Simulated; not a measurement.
`[CH3][SbH][SiH3]` + `[CH3][Ge][OH]` → `[CH3][Ge][O][SiH3]` + `[CH3][SbH2]` at 600 K and 1 bar (cleavage of the Si–Sb bond).

Gas-phase electronic energies from the program, PBE0-D4/def2-TZVP geometries. CBS: MP2 limit from def2 TZ/QZ plus the TZ coupled-cluster correction, frozen cores. Elements past krypton have def2 core potentials. For Ge, Sb outer-core shells are correlated without core-valence functions, which leaves a few kJ/mol of doubt a bond. Scalar relativity is left out up to krypton. Each species was taken in one conformer, which may not be the lowest.

```csv
species,CCSD(T)/CBS energy (Eh),H − E (kJ/mol),S (J/(mol·K))
`[CH3][SbH][SiH3]`,-571.34920,237.0,435.8
`[CH3][Ge][OH]`,-2191.75471,171.0,364.9
`[CH3][Ge][O][SiH3]`,-2482.07221,231.2,458.2
`[CH3][SbH2]`,-281.05548,168.8,339.9
```

H − E and S are ideal-gas, rigid-rotor, harmonic terms from PBE0-D4/def2-TZVP, for one conformer and one mirror image of each species. 1 Eh = 2625.50 kJ/mol, R = 8.31446 J/(mol·K).

Problem. By hand: ΔE, ΔH, ΔS and ΔG.

Solution. ΔE = (-2482.07221) + (-281.05548) − (-571.34920) − (-2191.75471) = -0.02378 Eh = -62.4 kJ/mol. Δ(H − E) = 231.2 + 168.8 − 237.0 − 171.0 = -8.0, so ΔH = -70.4 kJ/mol. ΔS = 458.2 + 339.9 − 435.8 − 364.9 = -2.6 J/(mol·K). ΔG = -70.4 − 600 × (-2.6)/1000 = -68.8 kJ/mol.

Problem. By hand: the equilibrium constant, and the temperature at which ΔG would vanish if ΔH and ΔS stayed fixed.

Solution. log₁₀ K = −ΔG/(RT ln 10) = 6.0. ΔG = 0 at ΔH/ΔS = 27077 K, far beyond where these terms or the molecules hold.

The number of gas molecules stays the same, so ΔS is small and ΔH decides. A doubt of 5 kJ/mol in ΔE shifts log₁₀ K by 0.4 here. Other conformers and mirror images would add mixing entropy, several J/(mol·K) or more a flexible species. These are equilibria of isolated gas molecules and say nothing of rates. Largest T1 diagnostic: 0.014 (customary marks: 0.02 for closed shells, 0.045 for open ones).

Wall times of runs on species here (7 to 10 atoms): PBE0-D4/def2-TZVP relaxation (4 runs), 7 to 70 s each; PBE0-D4/def2-TZVP vibrational analysis (4 runs), 37 s to 7.9 min each. They ran on 2 to 4 threads of Arm Neoverse V2 (where recorded). Some hosts were shared with other jobs. The program was a development build.
